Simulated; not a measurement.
Minus the highest occupied eigenvalue as an estimate of the ionisation energy, Pa20+ to Pa39+. The LB94 potential has the -1/r tail that LDA and GGA lack but no energy functional. All-electron calculation, Dirac Kohn-Sham, LB94 model potential, spin-unpolarised, spherical densities, finite nucleus; open shells fill j = l - 1/2 first; Fermi nuclear charge, rms radius 5.6995 fm. Program: a radial shooting solver on a logarithmic mesh with Libxc functionals.

| species | configuration | HOMO | -e(HOMO) (eV) | <r> (bohr) | IE, NIST (eV) | kind |
|---|---|---|---|---|---|---|
| Pa20+ | [Xe] 4f14 5d3 | 5d3/2 | 491.90 | 0.792 | 488 | theory |
| Pa21+ | [Xe] 4f14 5d2 | 5d3/2 | 521.26 | 0.783 | 518 | theory |
| Pa22+ | [Xe] 4f14 5d1 | 5d3/2 | 551.10 | 0.775 | 546 | theory |
| Pa23+ | [Xe] 4f14 | 5p3/2 | 678.87 | 0.724 | 690 | theory |
| Pa24+ | [Kr] 4d10 4f14 5s2 5p5 | 5p3/2 | 711.17 | 0.718 | 720 | theory |
| Pa25+ | [Kr] 4d10 4f14 5s2 5p4 | 5p3/2 | 743.87 | 0.712 | 760 | theory |
| Pa26+ | [Kr] 4d10 4f14 5s2 5p3 | 5p3/2 | 777.01 | 0.706 | 790 | theory |
| Pa27+ | [Kr] 4d10 4f14 5s2 5p2 | 5p1/2 | 877.74 | 0.647 | 880 | theory |
| Pa28+ | [Kr] 4d10 4f14 5s2 5p1 | 5p1/2 | 914.21 | 0.642 | 920 | theory |
| Pa29+ | [Kr] 4d10 4f14 5s2 | 5s1/2 | 1015.8 | 0.624 | 1020 | theory |
| Pa30+ | [Kr] 4d10 4f14 5s1 | 5s1/2 | 1054.1 | 0.620 | 1060 | theory |
| Pa31+ | [Kr] 4d10 4f14 | 4f7/2 | 1216.1 | 0.349 | 1150 | theory |
| Pa32+ | [Kr] 4d10 4f13 | 4f7/2 | 1277.9 | 0.345 | 1220 | theory |
| Pa33+ | [Kr] 4d10 4f12 | 4f7/2 | 1340.8 | 0.341 | 1300 | theory |
| Pa34+ | [Kr] 4d10 4f11 | 4f7/2 | 1404.8 | 0.337 | 1370 | theory |
| Pa35+ | [Kr] 4d10 4f10 | 4f7/2 | 1469.8 | 0.334 | 1450 | theory |
| Pa36+ | [Kr] 4d10 4f9 | 4f7/2 | 1536.0 | 0.330 | 1520 | theory |
| Pa37+ | [Kr] 4d10 4f8 | 4f7/2 | 1603.2 | 0.327 | 1600 | theory |
| Pa38+ | [Kr] 4d10 4f7 | 4f7/2 | 1671.5 | 0.323 | 1670 | theory |
| Pa39+ | [Kr] 4d10 4f6 | 4f5/2 | 1754.7 | 0.316 | 1760 | theory |

Reference values: NIST Atomic Spectra Database (exp. = measured, semi-emp. = semi-empirical, theory = theoretical value adopted there). Spin polarisation and multiplet splitting are left out.

Beside tabulated values, note that spin-unpolarised runs miss the spin-polarisation part of the exchange energy of open shells.

Run times: 20 timed runs behind this took 0.12 to 0.16 s of wall time each (median 0.14 s), on one thread (processor not recorded).
